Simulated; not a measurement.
The calcium ion Ca3+, configuration [Ne] 3s2 3p3 3d2 (not the ground configuration). Calculated with a radial shooting solver on a logarithmic mesh with Libxc functionals: non-relativistic Kohn-Sham, TPSS, spin-unpolarised, spherical densities, point nucleus; meta-GGA in the generalised Kohn-Sham scheme.

X-ray form factor f0, the Fourier transform of the density (f0(0) = 17):

sin(theta)/lambda (1/angstrom),f0 (electrons)
0.05,16.750
0.1,16.050
0.15,15.026
0.2,13.835
0.25,12.618
0.3,11.477
0.4,9.610
0.5,8.314
0.6,7.425
0.8,6.178
1,5.110
1.25,3.908
1.5,2.964
2,1.879

Cost: the run behind this took 0.08 s on one thread (processor not recorded).
